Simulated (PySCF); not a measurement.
GeF₂, SMILES [Ge]([F])[F] (connectivity only; charge and spin as stated), neutral, multiplicity 1. Heavy atoms are numbered as in [Ge:1]([F:2])[F:3].

Geometry: B3LYP-D3(BJ)/def2-TZVP. The isomer is the one that the SMILES or the coordinates give; other isomers of the formula were not compared.

Method: B3LYP/def2-TZVPD (PySCF).

Mulliken values depend strongly on the basis, most of all with diffuse functions as here. ESP charges are fitted to the potential on shells at 1.4 to 2.0 van der Waals radii. Atomic charges (e), one atom of each kind:

```csv
atom,Mulliken,meta-Löwdin,ESP fit,IAO
Ge1,0.70,1.00,0.53,1.04
F2,-0.35,-0.50,-0.27,-0.52
```
